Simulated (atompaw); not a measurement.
## tantalum: PAW (atompaw) pseudisation with PBE, scalar-relativistic reference atom.

atompaw 4.2.0.5 was run on this input:

```
Ta 73
GGA-PBE scalarrelativistic loggrid 2001 logderivrange -4 5 226
6 6 5 4 0 0
6 0 1.75
6 1 0.25
5 2 3
0 0 0
c
c
c
c
c
v
c
c
c
c
v
c
c
v
v
3
3.00 2.95 2.80 3.00
y
1.75
n
y
4.7
n
y
0.6
n
y
-1.5
n
custom rrkj vanderbiltortho besselshape
bessel
3.00
3.00
3.00
3.00
2.50
3.00
1.15
1.15
PWSCFOUT
UPFDX 0.0125d0 UPFXMIN -7.d0 UPFZMESH 73.d0
END
```

Command:

```bash
atompaw < Ta.input > Ta.log
```

The program printed (summary file):

```
Completed calculations for Ta (AE)

 Exchange-correlation type: GGA, Perdew-Burke-Ernzerhof

 Radial integration grid is logarithmic
 r0 =   9.3554737E-05 h =   6.8294958E-03   n =      2001 rmax =   8.0000000E+01

 Scalar relativistic calculation

 AEatom converged in  47 iterations
   nz     =  73.00
   delta  =       5.855255977170E-15

 All Electron Orbital energies:
  n  l      occupancy      energy
  1  0      2.0000000E+00 -4.9517906E+03
  2  0      2.0000000E+00 -8.5078418E+02
  3  0      2.0000000E+00 -1.9492314E+02
  4  0      2.0000000E+00 -3.9765186E+01
  5  0      2.0000000E+00 -5.3948334E+00
  6  0      1.7500000E+00 -4.1912976E-01
  2  1      6.0000000E+00 -7.4550565E+02
  3  1      6.0000000E+00 -1.6361549E+02
  4  1      6.0000000E+00 -2.9497246E+01
  5  1      6.0000000E+00 -2.9250754E+00
  6  1      2.5000000E-01 -1.1680671E-01
  3  2      1.0000000E+01 -1.2710997E+02
  4  2      1.0000000E+01 -1.6360082E+01
  5  2      3.0000000E+00 -2.8914644E-01
  4  3      1.4000000E+01 -1.8448647E+00

 Total energy
   Total                    :   -31209.04380489710093

 ---
 Completed calculations for Ta (SC)

 Exchange-correlation type: GGA, Perdew-Burke-Ernzerhof

 Radial integration grid is logarithmic
 r0 =   9.3554737E-05 h =   6.8294958E-03   n =      2001 rmax =   8.0000000E+01

 Scalar relativistic calculation

 SCatom converged in   4 iterations
   nz     =  73.00
   delta  =       1.109405500861E-15

 Valence Electron Orbital energies:
  n  l      occupancy      energy
   6  0      1.7500000E+00 -4.1912976E-01
   6  1      2.5000000E-01 -1.1680671E-01
   5  2      3.0000000E+00 -2.8914644E-01
   4  3      1.4000000E+01 -1.8448647E+00

 Total energy
   Total                    :   -31209.04380486474474
   Valence                  :     -940.34420441418683

 PAW parameters:
       lmax =            3
         rc =    3.0157205243774672
        irc =         1521
   rc_shape =    2.9545597407587358
    rc_vloc =    2.8166313959580673
    rc_core =    3.0157205243774672
   Vloc: truncated form - Vps(r)=A.sin(qr)/r for r<rc
   Projector type: RRKJ pseudization + Vanderbilt ortho.
   Bessel compensation charge shape zeroed at   2.9546E+00

 Number of basis functions     8
 No.   n  nodes  l      Energy         Cp coeff         Occ
  1    6    5    0   -0.4191298E+00  0.2057565E+02  0.1750000E+01
  2  999    6    0    0.1750000E+01  0.5425005E+00  0.0000000E+00
  3    6    4    1   -0.1168067E+00  0.2008665E+02  0.2500000E+00
  4  999    5    1    0.4700000E+01  0.1388752E+01  0.0000000E+00
  5    5    2    2   -0.2891464E+00 -0.4230685E+01  0.3000000E+01
  6  999    3    2    0.6000000E+00 -0.2722145E+00  0.0000000E+00
  7    4    0    3   -0.1844865E+01 -0.2416042E+01  0.1400000E+02
  8  999    1    3   -0.1500000E+01 -0.3770584E+02  0.0000000E+00

 Eigenvalues of overlap operator (in the basis of projectors):
    1        5.66016916E-02
    2        7.33987951E-02
    3        1.99779259E+00
    4        5.59881205E+00
    5        1.16343124E+01
    6        3.68077339E+01
    7        1.85315813E+02
    8        2.33190214E+02

 Orbital leakage outside PAW augmentation regions
   orb  is_core?  %out_of_sphere
   1 0    T           0.00
   2 0    T           0.00
   3 0    T           0.00
   4 0    T           0.00
   5 0    T           0.03
   6 0    F          53.87
   2 1    T           0.00
   3 1    T          -0.00
   4 1    T           0.00
   5 1    T           0.34
   6 1    F          85.46
   3 2    T           0.00
   4 2    T           0.00
   5 2    F          19.27
   4 3    F           0.02

 Summary of PAW energies
   Total valence energy     :   -940.34420933613751
   Smooth energy            :    111.48058409335404
   One center               :  -1051.82479342949159
   Smooth kinetic           :    111.70545284249717
   Vloc energy              :      7.64384854258886
   Smooth exch-corr         :     -9.81166201353071
   One-center xc            :   -620.32792681088119
```

The run took about 41 s on one core of a shared server CPU.
